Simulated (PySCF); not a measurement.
C3H5FSi, SMILES FC=C=C[SiH3]. Atoms are numbered in the order given.

```xyz
10

F      2.6798     0.1091    -0.6142
C      1.6336     0.8911    -0.2896
C      0.5711     0.4429     0.3359
C     -0.5267     0.0206     0.9154
Si    -2.0103    -0.6216    -0.0542
H      1.7646     1.9348    -0.5922
H     -0.5821     0.0354     2.0153
H     -3.2152     0.1972     0.2708
H     -2.2925    -2.0349     0.3324
H     -1.7169    -0.5387    -1.5102
```
Charge 0, spin multiplicity 1.

Geometry: B3LYP-D3(BJ)/def2-SVP. The structure was generated by enumeration, and PubChem lists no compound with its InChIKey, so it may never have been made.

Method: PBE0/def2-TZVP run with PySCF.

ESP charges are fitted to the potential on shells at 1.4 to 2.0 van der Waals radii. Atomic charges (e):

| atom | Löwdin | ESP fit | IAO | meta-Löwdin | Mulliken |
|---|---|---|---|---|---|
| F1 | 0.16 | -0.10 | -0.27 | -0.26 | -0.18 |
| C2 | -0.29 | -0.09 | 0.09 | 0.10 | 0.00 |
| C3 | -0.10 | -0.03 | ? | -0.02 | -0.01 |
| C4 | -0.27 | -0.21 | ? | -0.35 | -0.25 |
| Si5 | 0.29 | 0.28 | 0.64 | 0.49 | 0.20 |
| H6 | 0.14 | 0.17 | ? | 0.14 | 0.14 |
| H7 | 0.16 | 0.16 | 0.18 | 0.15 | 0.15 |
| H8 | -0.03 | -0.07 | ? | -0.09 | -0.02 |
| H9 | -0.03 | -0.06 | ? | -0.09 | -0.01 |
| H10 | -0.02 | -0.04 | ? | -0.08 | -0.01 |

Task: Fill in the missing entries. (The exact figures need the calculation; the answer reports its results.)

Result: 
- C3, IAO: -0.02
- C4, IAO: -0.44
- H6, IAO: 0.17
- H8, IAO: -0.12
- H9, IAO: -0.12
- H10, IAO: -0.11

Computed Mayer and Wiberg (Löwdin basis) orders of the bonds:
```json
[
 {"bond": "F1–C2", "Mayer": "1.08", "Wiberg": "1.73"},
 {"bond": "C2–C3", "Mayer": "1.84", "Wiberg": "2.06"},
 {"bond": "C3–C4", "Mayer": "1.91", "Wiberg": "2.10"},
 {"bond": "C4–Si5", "Mayer": "0.96", "Wiberg": "1.12"},
 {"bond": "C2–H6", "Mayer": "0.99", "Wiberg": "0.86"},
 {"bond": "C4–H7", "Mayer": "0.91", "Wiberg": "0.81"},
 {"bond": "Si5–H8", "Mayer": "0.95", "Wiberg": "0.95"},
 {"bond": "Si5–H9", "Mayer": "0.95", "Wiberg": "0.95"},
 {"bond": "Si5–H10", "Mayer": "0.96", "Wiberg": "0.95"}
]
```
